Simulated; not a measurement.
The numbers below are computed, except where a source is named.
Coulomb parameter of the 5f shell of the mendelevium ion Md3+ in the model configuration [Rn] 5f10 7p2, as a second difference U = [E(n + 0.5) + E(n - 0.5) - 2 E(n)] / (0.5)^2 with all orbitals relaxed. "Bare": the charge of the atom changes with n. "Screened": the 7p shell takes up the change at fixed total charge, which measures U(5f,5f) + U(7p,7p) - 2 U(5f,7p). Code: a radial shooting solver on a logarithmic mesh with Libxc functionals. Model: scalar-relativistic Kohn-Sham, PBE, spin-unpolarised, spherical densities, finite nucleus; Fermi nuclear charge, rms radius 5.89 fm (estimated from 0.836 A^(1/3) + 0.57 fm).

case               configuration  E - E(n) (eV)
start              [Rn] 5f10 7p2          0.000
bare +0.5        [Rn] 5f10.5 7p2        -24.642
bare -0.5         [Rn] 5f9.5 7p2         28.950
screened +0.5  [Rn] 5f10.5 7p1.5        -14.950
screened -0.5   [Rn] 5f9.5 7p2.5         16.738

U(bare) = 17.235 eV, U(screened by 7p) = 7.151 eV, against the Slater integral F0(5f,5f) = 25.359 eV with frozen orbitals.

Run times: 5 timed runs behind this needed 0.22 to 0.23 s of wall time each (median 0.23 s), on one thread (processor not recorded).
